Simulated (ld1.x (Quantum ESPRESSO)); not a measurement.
# Wu–Cohen TM dataset for arsenic, scalar-relativistic all-electron reference.

| Quantity | Value |
| --- | --- |
| Element | arsenic (As) |
| Generator | ld1.x (Quantum ESPRESSO) 7.5 |
| Type | norm-conserving Troullier–Martins (Kleinman–Bylander form) |
| Functional | Wu–Cohen |
| Relativity | scalar-relativistic |
| Frozen core | [Ar] |
| Valence charge | 15 |
| Reference configuration | 3d10 4s2 4p3 |
| Partial waves | 4s (bound): rc 1.65 bohr; 4p (bound): rc 1.75 bohr; 3d (bound): rc 1.00 bohr |
| Local potential | all-electron potential smoothed inside 0.85 bohr (lloc = -1) |
| Core correction | Bessel-smoothed model core, default radius (core density twice the valence density) |

Results:

| Quantity | Value |
| --- | --- |
| Cutoffs needed | 260 Ry and over 300 Ry (the cutoffs (Ry, on a coarse ladder) from which the occupation-weighted sum of valence levels, in a spherical-Bessel basis at the reference potential, stays within 10 and 1 mRy of its value at 400 Ry) |
| Ghost test | ghost states, extra bound levels that the all-electron valence spectrum of the same l lacks: s at -207.7 eV, p at -0.37 eV; a true bound ghost makes a file unfit for plane-wave use (spherical-Bessel basis up to 400 Ry, 20 bohr box) |
| Configuration tests | 1 of 7 tests not solved or not reliable; not counted: 3d9 4s2 4p3 (solver errors, printed error -2627 eV) |

Generation and tests took about 2.2 s on one core of a shared server CPU.
